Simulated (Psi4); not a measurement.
The Psi4 input:
```
memory 2 GB

molecule mol {
-1 2
  F    -0.586600   -0.604900   -1.070200
  C    -0.112600    0.004600   -0.000800
  F    -0.600500   -0.584900    1.073500
  F    -0.516800    1.260100   -0.015100
  Br    1.816600   -0.075000    0.012500
}

set basis cc-pvtz
set reference uhf

energy('scf')
print_variables()
```

### Question
Estimate the nuclear repulsion energy that HF/cc-pVTZ in Psi4 returns for this input.

### Answer
368.5289 Eh

### Question
Estimate the total energy that HF/cc-pVTZ returns for this input.

### Answer
-2908.7014 Eh

### Question
Predict the <S^2> from HF/cc-pVTZ.

### Answer
0.766

### Question
Give the number of basis functions at the level HF/cc-pVTZ.

### Answer
163

A gas-phase anion may not be bound at this level; its values then depend on the basis.

These values belong to the state on which the SCF converged, which isn't shown to be the lowest.
